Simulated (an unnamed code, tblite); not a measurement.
Cost and result up the ladder for SnH(OtBu)3 (C12H28O3Sn) (44 atoms). Total charge 0; singlet. Geometry: PBE-D4/def2-SVP.

```tsv
atom	x (Å)	y (Å)	z (Å)
Sn1	-1.0633	-0.5631	-0.3933
H2	-2.5214	-1.3151	-0.9454
O3	-1.0746	1.4077	-0.8258
C4	-0.3692	1.9664	-1.9553
C5	-0.6628	1.1530	-3.2259
C6	-0.9165	3.3939	-2.0871
C7	1.1399	1.9808	-1.6659
H8	-0.1914	1.6122	-4.1188
H9	-0.2519	0.1242	-3.1329
H10	-1.7557	1.0962	-3.4064
H11	-2.0092	3.3705	-2.2693
H12	-0.4280	3.9316	-2.9246
H13	-0.7348	3.9593	-1.1518
H14	1.5107	0.9425	-1.5489
H15	1.3477	2.5409	-0.7322
H16	1.7043	2.4601	-2.4920
O17	0.5343	-1.4083	-1.2881
C18	1.4274	-2.3203	-0.6127
C19	0.6273	-3.4332	0.0825
C20	2.3050	-2.9000	-1.7302
C21	2.2784	-1.5528	0.4109
H22	1.2981	-4.1876	0.5423
H23	0.0014	-3.0101	0.8978
H24	-0.0258	-3.9538	-0.6472
H25	1.6772	-3.4253	-2.4770
H26	3.0463	-3.6164	-1.3223
H27	2.8495	-2.0862	-2.2485
H28	1.6254	-1.1209	1.1960
H29	2.8315	-0.7302	-0.0854
H30	3.0159	-2.2200	0.9026
O31	-0.8699	-0.7691	1.6035
C32	-1.1560	0.2971	2.5352
C33	-2.5235	0.9258	2.2244
C34	-1.1725	-0.3847	3.9097
C35	-0.0487	1.3601	2.4622
H36	-2.7962	1.6942	2.9764
H37	-2.5036	1.4301	1.2339
H38	-3.3158	0.1497	2.2244
H39	-1.9565	-1.1670	3.9404
H40	-1.3719	0.3501	4.7157
H41	-0.1951	-0.8677	4.1072
H42	-0.0333	1.8199	1.4534
H43	0.9406	0.9009	2.6603
H44	-0.2133	2.1646	3.2081
```

The unnamed code on 2 threads of AMD EPYC 7R13 on a shared host and a share (18 GiB) of an NVIDIA H100 80GB HBM3; xTB runs through tblite. Times are rough, summed over both states, and most runs start from the orbitals of an earlier one. PBE0-D4/def2-TZVP serves as the yardstick here, not as an exact answer. The other state is a doublet.

In the def2 sets Sn takes a core potential; there is no spin–orbit coupling. The xTB rows come from tblite. Single mean-field runs in def2-TZVP are fitted with def2-universal-jkfit. HOMO above LUMO, or a gap near zero within one spin, warns that the state may not be the lowest or that an electron is smeared out.

Raw xTB energies of ions are shifted by several eV.

```
                             level  functions  wall time  vertical IE (eV)  difference from PBE0-D4/def2-TZVP (eV)                                     remarks
                          GFN2-xTB         97          –             12.86                                    3.93                                           –
                          GFN1-xTB        125          –             13.95                                    5.02                                           –
                  PBE-D4/def2-TZVP        683       10 s              8.21                                   -0.72  gap within one spin near zero (+1 doublet)
   PBE0-D4/def2-TZVP (with forces)        683       18 s              8.93                                    0.00                                           –
r2SCANh-D4/def2-TZVP (with forces)        683       20 s              8.67                                   -0.26                                           –
```
